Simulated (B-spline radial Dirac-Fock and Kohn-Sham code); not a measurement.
**Magnetic form factor of the 5f shell of Lr⁺**

System: lawrencium as Lr⁺ in the configuration [Rn] 5f13 6d1 7s2 (not the ground configuration).

The computed values come from an atomic code on a B-spline grid: relativistic Hartree-Fock (Dirac-Fock) wave functions, averaged over the configuration. ⟨j_K⟩ is the integral of the 5f radial density with the spherical Bessel function j_K(4πsr), s = sin θ/λ.

| s (Å⁻¹) | ⟨j0⟩ | ⟨j2⟩ | ⟨j4⟩ | ⟨j6⟩ |
| --- | --- | --- | --- | --- |
| 0 | 1.0000 | 0.0000 | 0.0000 | 0.0000 |
| 0.05 | 0.9802 | 0.0079 | 0.0000 | 0.0000 |
| 0.1 | 0.9236 | 0.0300 | 0.0004 | 0.0000 |
| 0.15 | 0.8373 | 0.0623 | 0.0020 | 0.0001 |
| 0.2 | 0.7311 | 0.0995 | 0.0056 | 0.0003 |
| 0.25 | 0.6156 | 0.1364 | 0.0118 | 0.0008 |
| 0.3 | 0.4999 | 0.1687 | 0.0207 | 0.0019 |
| 0.35 | 0.3909 | 0.1937 | 0.0317 | 0.0038 |
| 0.4 | 0.2935 | 0.2100 | 0.0442 | 0.0067 |
| 0.45 | 0.2101 | 0.2177 | 0.0573 | 0.0105 |
| 0.5 | 0.1415 | 0.2173 | 0.0701 | 0.0151 |
| 0.6 | 0.0462 | 0.1979 | 0.0919 | 0.0264 |
| 0.7 | -0.0033 | 0.1633 | 0.1059 | 0.0387 |
| 0.8 | -0.0213 | 0.1236 | 0.1112 | 0.0503 |
| 0.9 | -0.0207 | 0.0859 | 0.1085 | 0.0596 |
| 1 | -0.0110 | 0.0542 | 0.0998 | 0.0659 |
| 1.1 | 0.0014 | 0.0299 | 0.0873 | 0.0690 |
| 1.2 | 0.0129 | 0.0130 | 0.0729 | 0.0691 |
| 1.4 | 0.0272 | -0.0030 | 0.0446 | 0.0621 |
| 1.6 | 0.0298 | -0.0039 | 0.0223 | 0.0495 |

Radial moments of the shell: ⟨r²⟩ = 1.085, ⟨r⁴⟩ = 2.282, ⟨r⁶⟩ = 8.964 in powers of bohr.
